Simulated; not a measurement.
Reactions of `BCC(Cl)Cl`.

Gas-phase electronic energies from the program, PBE0-D4/def2-TZVP geometries. CCSD(T)/CBS adds triple-zeta CCSD(T) − MP2 to the extrapolated MP2 energy (def2 sets, frozen cores). This one scheme is used for every species. For As, Ga, Ge outer-core shells are correlated without core-valence functions, which leaves a few kJ/mol of doubt a bond. Scalar relativity is left out up to krypton. Each species was taken in one conformer, which may not be the lowest. Close contacts that the SMILES don't draw, and that count in the energies: B···Cl 2.43 Å in `CC(Cl)BCl`; Cl···Al 2.53 Å in `[AlH2][CH2]C(Cl)Cl`; Cl···B 2.11 Å in `BC(C)(Cl)Cl`.

| reaction | HF/CBS(def2) (eV) |
| --- | --- |
| `BCC(Cl)Cl` → `CC(Cl)BCl` | -1.68 |
| `BCC(Cl)Cl` + `O[SiH](F)[AlH2]` → `B[SiH](O)F` + `[AlH2][CH2]C(Cl)Cl` | 0.22 |
| `BCC(Cl)Cl` → `CCB(Cl)Cl` | -3.22 |
| `BCC(Cl)Cl` + `CC([SiH3])(Cl)Cl` → `BC(C)(Cl)Cl` + `[SiH3]CC(Cl)Cl` | 0.10 |
| `BCC(Cl)Cl` + `S[CH2][GeH3]` → `BS[CH2][GeH3]` + `CC(Cl)Cl` | -0.97 |
| `BCC(Cl)Cl` + `[SiH3][AsH2]` → `B[AsH2]` + `[SiH3]CC(Cl)Cl` | 0.27 |
| `BCC(Cl)Cl` + H–F → `FC(Cl)Cl` + `BC` | 0.33 |
| `BCC(Cl)Cl` + H–F → `BCC(F)Cl` + HCl | -0.20 |
| `BCC(Cl)Cl` + `[CH3][GaH][CH3]` → `B[CH2][GaH][CH3]` + `CC(Cl)Cl` | -0.33 |
| `BCC(Cl)Cl` + HCl → `ClCC(Cl)Cl` + BH₃ | 0.76 |

(1) Give the CCSD(T)/CBS values in the same order. (An estimate is asked.)

Largest T1 diagnostic: 0.014, for `B[AsH2]`.

Answers

(1) The program gave: -1.71, 0.05, -3.23, -0.14, -1.11, 0.18, 0.60, 0.10, -0.43, 0.82 eV.

Wall times of runs on species here (2 to 12 atoms): PBE0-D4/def2-TZVP relaxation (23 runs), 0.65 to 46 s each; PBE0-D4/def2-TZVP vibrational analysis (18 runs), 1.2 s to 3.5 min each. They ran on 2 to 4 threads of various AMD EPYC and Arm Neoverse processors (where recorded). Some hosts were shared with other jobs. The program was a development build.
